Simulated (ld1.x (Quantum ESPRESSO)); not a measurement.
# Cutoff test, Th, TM

```
Element                 : Th (Z = 90)
Generator               : ld1.x (Quantum ESPRESSO) 7.5
Type                    : norm-conserving Troullier–Martins (Kleinman–Bylander form)
Functional              : PBE
Relativity              : scalar-relativistic
Frozen core             : [Rn]
Valence charge          : 4
Reference configuration : 5f0 6d2 7s2 7p0
Partial waves           : 7s (bound): rc 3.10 bohr; 7p (bound, empty): rc 4.20 bohr; 6d (bound): rc 3.75 bohr; 5f (bound, empty): rc 0.35 bohr
Local potential         : all-electron potential smoothed inside 1.70 bohr (lloc = -2)
Core correction         : a·sin(br)/r model core, default radius (core density twice the valence density)
```

The pseudo-atom Hamiltonian at the reference potential is diagonalised in spherical Bessel functions j_l(qr) that vanish at 20 bohr, with q² up to the cutoff. All-electron valence levels (Ry): 7s -0.3244, 7p -0.0917, 6d -0.2267, 5f -0.2796.

Q: How do the lowest levels (Ry) of each channel move with the cutoff, and are there ghosts?

A:

| cutoff (Ry) | s #1 | s #2 | s #3 | p #1 | p #2 | d #1 | d #2 | f #1 | Σ f·Δε (mRy) |
| --- | --- | --- | --- | --- | --- | --- | --- | --- | --- |
| 8 | -4.8260 | -0.3236 | -0.0009 | -2.1504 | -0.0916 | -0.2243 | 0.0473 | 0.0939 | 6.7 |
| 10 | -5.1280 | -0.3239 | -0.0009 | -2.5384 | -0.0917 | -0.2264 | 0.0471 | 0.0938 | 1.8 |
| 12 | -5.2694 | -0.3239 | -0.0010 | -2.7898 | -0.0917 | -0.2267 | 0.0471 | 0.0938 | 1.1 |
| 15 | -5.3293 | -0.3241 | -0.0012 | -2.9968 | -0.0917 | -0.2268 | 0.0471 | 0.0937 | 0.6 |
| 18 | -5.3590 | -0.3243 | -0.0014 | -3.0592 | -0.0917 | -0.2268 | 0.0471 | 0.0937 | 0.2 |
| 21 | -5.3647 | -0.3243 | -0.0014 | -3.0859 | -0.0917 | -0.2268 | 0.0471 | 0.0936 | 0.2 |
| 400 | -5.3680 | -0.3244 | -0.0014 | -3.0977 | -0.0917 | -0.2268 | 0.0471 | 0.0934 | 0.0 |

Result: ghost states, extra bound levels that the all-electron valence spectrum of the same l lacks: s at -73.0 eV, p at -42.1 eV (a true bound ghost makes a file unfit for plane-wave use); 10 mRy is reached at 8 Ry and 1 mRy at 15 Ry.

2 of 7 tests not solved or not reliable.

Timing: the run behind this took 3.5 s on one thread (processor not recorded).
